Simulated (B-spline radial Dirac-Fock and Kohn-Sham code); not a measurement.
**Core and valence levels of Np⁶⁶⁺**

System: the Np⁶⁶⁺ ion, 1s2 2s2 2p6 3s2 3p6 3d9; nuclear rms radius 5.7436 fm (A = 237).

Input of the calculation (task.json; shells as n, l, electrons):

```json
{"items": [{
  "Z": 93,
  "q": 66,
  "cfg": [[1, 0, 2], [2, 0, 2], [2, 1, 6], [3, 0, 2], [3, 1, 6], [3, 2, 9]],
  "A": 237,
  "rrms": 5.7436,
  "do": ["binding"]
}]}
```

Run with: `python xray_run.py task.json out`

Calculated with a radial B-spline solver, using relaxed Dirac-Fock hole states (ΔSCF) with Breit and QED corrections and a finite nucleus. Electron correlation is not included. Energies are counted from the vacuum level.

All terms are in eV, carry their sign (relaxation lowers the binding energy) and add up to the binding energy; ⟨r⟩ is the mean radius of the orbital in the initial state.

| subshell | −ε (Koopmans) | relaxation | Gaunt | retardation | self-energy | vacuum polarisation | binding energy | ⟨r⟩ (bohr) |
| --- | --- | --- | --- | --- | --- | --- | --- | --- |
| K | 124009.6 | -56.65 | -547.39 | 52.09 | -357.23 | 90.63 | 123191.1 | 0.013 |
| L1 | 26956.1 | -19.37 | -68.47 | 5.32 | -59.43 | 14.53 | 26828.7 | 0.055 |
| L2 | 26157.9 | -24.17 | -114.29 | 10.62 | -5.85 | 1.82 | 26026.0 | 0.045 |
| L3 | 22085.2 | -19.08 | -72.36 | 17.17 | -5.81 | -0.37 | 22004.7 | 0.055 |
| M1 | 9861.2 | -2.95 | -15.99 | 1.42 | -14.86 | 3.61 | 9832.4 | 0.141 |
| M2 | 9513.3 | -3.71 | -25.73 | 2.19 | -2.03 | 0.53 | 9484.5 | 0.132 |
| M3 | 8507.6 | -2.68 | -16.27 | 4.04 | -1.84 | -0.09 | 8490.8 | 0.149 |
| M4,5 | 7874.2 | -3.75 | -10.41 | 1.48 | 0.32 | -0.10 | 7861.7 | 0.133 |

For the deepest level, K (1s), the Breit terms make up -0.402 % of the binding energy, QED -0.216 % and orbital relaxation -0.046 %.

Spin-orbit splittings: 2p 4021.3 eV, 3p 993.8 eV.

Going to the tabulated ground configuration of the next ion removes an electron from M4,5 (3d), computed at 7861.7 eV. NIST lists 7770 ± 40 eV as the ionisation energy of this species (theoretical), -91.74 eV from the computed value. Where a p, d or f shell is open in either ion the computed value averages over both j values and all terms, while the table refers to the lowest levels; that difference holds spin-orbit splitting (largest in heavy or highly charged ions), term energies where several electrons share open shells, and correlation, and it can reach 10 % or more.
